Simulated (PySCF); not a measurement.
Isomers of C5H11O4P, mass 166.039 u with the commonest isotopes. Method: PBE0/pcSseg-1 in PySCF (dipole) on a GFN2-xTB geometry, gas phase. One conformer each, none proved a minimum here; rigid rotors.

Question: Order these by out-of-plane moment Σ m c² = (Ia + Ib − Ic)/2, largest first.
A. `[CH3:1][CH2:2][C@@H:3]1[CH2:4][O:5][P@@:6](=[O:7])([O:8][CH3:9])[O:10]1` with C1–C2–C3–C4 176°, O5–P6–O8–C9 -131°, C2–C3–C4–O5 -85°, C3–C4–O5–P6 -31°, C4–O5–P6–O7 144°, O5–P6–O10–C3 6°
B. `[CH3:1][O:2][P@:3]1(=[O:4])[O:5][CH2:6][C@H:7]([CH3:8])[CH2:9][O:10]1` with C1–O2–P3–O4 23°, O2–P3–O5–C6 -60°, P3–O5–C6–C7 -57°, O5–C6–C7–C8 -177°, C6–C7–C9–O10 -59°
C. `[CH3:1][O:2][P:3](=[O:4])([O:5][CH3:6])[O:7][CH:8]1[CH2:9][CH2:10]1` with C1–O2–P3–O4 37°, O2–P3–O5–C6 166°, O2–P3–O7–C8 -84°, P3–O7–C8–C9 98°
D. `[CH3:1][CH2:2][CH2:3][O:4][P:5]1(=[O:6])[O:7][CH2:8][CH2:9][O:10]1` with C1–C2–C3–O4 -179°, C2–C3–O4–P5 72°, C3–O4–P5–O6 29°, O4–P5–O7–C8 79°, P5–O7–C8–C9 30°, O7–C8–C9–O10 -18°, C8–C9–O10–P5 -1°
E. `[CH3:1][O:2][P@:3]1(=[O:4])[O:5][C@@H:6]([CH3:7])[C@@H:8]([CH3:9])[O:10]1` with C1–O2–P3–O4 -3°, O2–P3–O5–C6 -112°, P3–O5–C6–C7 -97°, O5–C6–C8–C9 -158°, C6–C8–O10–P3 35°
F. `[CH3:1][CH2:2][O:3][P@@:4]1(=[O:5])[O:6][CH2:7][C@H:8]([CH3:9])[O:10]1` with C1–C2–O3–P4 73°, C2–O3–P4–O5 29°, O3–P4–O6–C7 87°, P4–O6–C7–C8 33°, O6–C7–C8–C9 86°, C7–C8–O10–P4 20°
G. `[CH3:1][O:2][P@@:3]1(=[O:4])[O:5][CH2:6][CH2:7][C@H:8]([CH3:9])[O:10]1` with C1–O2–P3–O4 27°, O2–P3–O5–C6 63°, P3–O5–C6–C7 55°, O5–C6–C7–C8 -59°, C6–C7–C8–C9 179°
H. `[CH3:1][CH:2]([CH3:3])[O:4][P:5]1(=[O:6])[O:7][CH2:8][CH2:9][O:10]1` with C1–C2–O4–P5 -162°, C2–O4–P5–O6 26°, O4–P5–O7–C8 -88°, P5–O7–C8–C9 -1°, O7–C8–C9–O10 -18°, C8–C9–O10–P5 30°

Answer: H (115.25 u·Å²), G (104.78 u·Å²), B (100.46 u·Å²), F (98.00 u·Å²), D (84.31 u·Å²), E (78.34 u·Å²), A (76.45 u·Å²), C (67.28 u·Å²).

Question: Order these by radius of gyration √(Σ m r²/M), largest first.
A. `[CH3:1][CH2:2][C@@H:3]1[CH2:4][O:5][P@@:6](=[O:7])([O:8][CH3:9])[O:10]1` with C1–C2–C3–C4 176°, O5–P6–O8–C9 -131°, C2–C3–C4–O5 -85°, C3–C4–O5–P6 -31°, C4–O5–P6–O7 144°, O5–P6–O10–C3 6°
B. `[CH3:1][CH:2]([CH3:3])[O:4][P:5]1(=[O:6])[O:7][CH2:8][CH2:9][O:10]1` with C1–C2–O4–P5 -162°, C2–O4–P5–O6 26°, O4–P5–O7–C8 -88°, P5–O7–C8–C9 -1°, O7–C8–C9–O10 -18°, C8–C9–O10–P5 30°
C. `[CH3:1][CH2:2][O:3][P:4]1(=[O:5])[O:6][CH2:7][CH2:8][CH2:9][O:10]1` with C1–C2–O3–P4 -74°, C2–O3–P4–O5 -27°, O3–P4–O6–C7 -62°, P4–O6–C7–C8 -56°, O6–C7–C8–C9 59°, C7–C8–C9–O10 -60°
D. `[CH3:1][CH2:2][CH2:3][O:4][P:5]1(=[O:6])[O:7][CH2:8][CH2:9][O:10]1` with C1–C2–C3–O4 -179°, C2–C3–O4–P5 72°, C3–O4–P5–O6 29°, O4–P5–O7–C8 79°, P5–O7–C8–C9 30°, O7–C8–C9–O10 -18°, C8–C9–O10–P5 -1°
E. `[CH3:1][O:2][P:3](=[O:4])([O:5][CH3:6])[O:7][CH:8]1[CH2:9][CH2:10]1` with C1–O2–P3–O4 37°, O2–P3–O5–C6 166°, O2–P3–O7–C8 -84°, P3–O7–C8–C9 98°
F. `[CH3:1][O:2][P@@:3]1(=[O:4])[O:5][CH2:6][CH2:7][C@H:8]([CH3:9])[O:10]1` with C1–O2–P3–O4 27°, O2–P3–O5–C6 63°, P3–O5–C6–C7 55°, O5–C6–C7–C8 -59°, C6–C7–C8–C9 179°
G. `[CH3:1][CH2:2][O:3][P@@:4]1(=[O:5])[O:6][CH2:7][C@H:8]([CH3:9])[O:10]1` with C1–C2–O3–P4 73°, C2–O3–P4–O5 29°, O3–P4–O6–C7 87°, P4–O6–C7–C8 33°, O6–C7–C8–C9 86°, C7–C8–O10–P4 20°

Answer: D (2.215 Å), E (2.192 Å), A (2.155 Å), B (2.114 Å), G (2.093 Å), F (2.047 Å), C (2.024 Å).

Question: Order these by rotational constant B, smallest first.
A. `[CH3:1][CH2:2][CH2:3][O:4][P:5]1(=[O:6])[O:7][CH2:8][CH2:9][O:10]1` with C1–C2–C3–O4 -179°, C2–C3–O4–P5 72°, C3–O4–P5–O6 29°, O4–P5–O7–C8 79°, P5–O7–C8–C9 30°, O7–C8–C9–O10 -18°, C8–C9–O10–P5 -1°
B. `[CH3:1][CH2:2][C@@H:3]1[CH2:4][O:5][P@@:6](=[O:7])([O:8][CH3:9])[O:10]1` with C1–C2–C3–C4 176°, O5–P6–O8–C9 -131°, C2–C3–C4–O5 -85°, C3–C4–O5–P6 -31°, C4–O5–P6–O7 144°, O5–P6–O10–C3 6°
C. `[CH3:1][O:2][P:3](=[O:4])([O:5][CH3:6])[O:7][CH:8]1[CH2:9][CH2:10]1` with C1–O2–P3–O4 37°, O2–P3–O5–C6 166°, O2–P3–O7–C8 -84°, P3–O7–C8–C9 98°
D. `[CH3:1][O:2][P@:3]1(=[O:4])[O:5][C@@H:6]([CH3:7])[C@@H:8]([CH3:9])[O:10]1` with C1–O2–P3–O4 -3°, O2–P3–O5–C6 -112°, P3–O5–C6–C7 -97°, O5–C6–C8–C9 -158°, C6–C8–O10–P3 35°
E. `[CH3:1][O:2][P@@:3]1(=[O:4])[O:5][CH2:6][CH2:7][C@H:8]([CH3:9])[O:10]1` with C1–O2–P3–O4 27°, O2–P3–O5–C6 63°, P3–O5–C6–C7 55°, O5–C6–C7–C8 -59°, C6–C7–C8–C9 179°
F. `[CH3:1][CH:2]([CH3:3])[O:4][P:5]1(=[O:6])[O:7][CH2:8][CH2:9][O:10]1` with C1–C2–O4–P5 -162°, C2–O4–P5–O6 26°, O4–P5–O7–C8 -88°, P5–O7–C8–C9 -1°, O7–C8–C9–O10 -18°, C8–C9–O10–P5 30°

Answer: A (734.5 MHz), B (797.2 MHz), F (821.8 MHz), D (863.8 MHz), C (887.0 MHz), E (978.1 MHz).

```
                          SMILES  point group  Ia (u·Å²)  Ib (u·Å²)  Ic (u·Å²)      κ  μa (D)  μb (D)  μc (D)
      CC[C@@H]1CO[P@@](=O)(OC)O1           C1     213.54     633.96     694.60  -0.92    1.44    2.37    2.12
               CC(C)OP1(=O)OCCO1           C1     242.56     614.97     627.04  -0.98    0.52    3.96    1.60
       CCO[P@@]1(=O)OC[C@H](C)O1           C1     221.65     603.75     629.40  -0.95    1.57    1.65    3.25
        CO[P@]1(=O)OC[C@H](C)CO1           C1     222.79     613.18     635.06  -0.96    3.72    3.51    1.27
                 CCCOP1(=O)OCCO1           C1     211.18     688.04     730.60  -0.95    0.86    3.69    2.07
       CO[P@@]1(=O)OCC[C@H](C)O1           C1     283.60     516.71     590.75  -0.74    3.40    0.73    3.99
                 CCOP1(=O)OCCCO1           C1     254.26     523.61     582.10  -0.83    1.88    3.99    2.72
               COP(=O)(OC)OC1CC1           C1     295.04     569.79     730.27  -0.62    0.09    0.20    0.55
CO[P@]1(=O)O[C@@H](C)[C@@H](C)O1           C1     222.53     585.09     650.93  -0.88    2.40    1.99    2.24
```

Run times: 9 timed runs behind this (PBE0/pcSseg-1 NMR shielding; inputs of 21 atoms) needed 48 s to 2.9 min of wall time each (median 2.2 min), on one thread of Arm Neoverse V1 (where recorded). Some hosts were shared with other jobs, which can slow a run.
